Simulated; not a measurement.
Cs2+, configuration [Kr] 4d9 5s2 5p6 (not the ground configuration).

All-electron calculation, scalar-relativistic Kohn-Sham, r2SCAN, spin-polarised, spherical densities, finite nucleus; open shells are filled with parallel spins first (spin-orbit coupling, left out, can overturn this in heavy ions); meta-GGA in the generalised Kohn-Sham scheme; Fermi nuclear charge, rms radius 4.8041 fm. Program: a radial shooting solver on a logarithmic mesh with Libxc functionals.

Energy parts (eV):
| part | energy |
|---|---|
| total | -211819.11 |
| kinetic | 223180.48 |
| electron-nucleus | -511241.75 |
| Hartree | 81453.96 |
| exchange-correlation | -5211.80 |

Orbitals (lengths in bohr, moments of r in powers of bohr; <r^-3> diverges for s and p1/2):
| orbital | occ. | eigenvalue (eV) | <r^4> | <r^2> | <r^-3> |
|---|---|---|---|---|---|
| 1s up | 1 | -35887.20 | 2.250e-06 | 0.0009255 | - |
| 1s down | 1 | -35887.20 | 2.250e-06 | 0.0009255 | - |
| 2s up | 1 | -5671.831 | 0.0003780 | 0.01483 | - |
| 2s down | 1 | -5671.229 | 0.0003779 | 0.01483 | - |
| 2p up | 3 | -5087.678 | 0.0002749 | 0.01178 | 6588 |
| 2p down | 3 | -5087.223 | 0.0002749 | 0.01178 | 6588 |
| 3s up | 1 | -1208.133 | 0.01572 | 0.1017 | - |
| 3s down | 1 | -1208.012 | 0.01571 | 0.1017 | - |
| 3p up | 3 | -1019.034 | 0.01651 | 0.1020 | 1290 |
| 3p down | 3 | -1018.845 | 0.01649 | 0.1019 | 1290 |
| 3d up | 5 | -742.0298 | 0.01415 | 0.08829 | 176.7 |
| 3d down | 5 | -741.6003 | 0.01414 | 0.08828 | 176.7 |
| 4s up | 1 | -251.6854 | 0.4232 | 0.5392 | - |
| 4s down | 1 | -250.0936 | 0.4236 | 0.5393 | - |
| 4p up | 3 | -190.4593 | 0.5614 | 0.6119 | 265.0 |
| 4p down | 3 | -188.8712 | 0.5633 | 0.6125 | 265.0 |
| 4d up | 5 | -100.7891 | 1.011 | 0.7837 | 29.42 |
| 4d down | 4 | -99.2824 | 1.025 | 0.7876 | 29.36 |
| 5s up | 1 | -46.0178 | 14.38 | 3.133 | - |
| 5s down | 1 | -45.7151 | 14.63 | 3.160 | - |
| 5p up | 3 | -31.0288 | 25.90 | 4.154 | 37.49 |
| 5p down | 3 | -30.8589 | 26.32 | 4.188 | 36.91 |

The highest occupied level is 5p down at -30.859 eV. Spin moment in Bohr magnetons: 1. The density falls to 0.001 e/bohr^3 at r = 3.76 bohr. The spin density at the nucleus is 0.815 e/bohr^3 (1s -0.030, 2s -1.776, 3s 1.002, 4s -0.458, 5s 2.076).

Run time: the run behind this needed 0.18 s of wall time on one thread (processor not recorded).
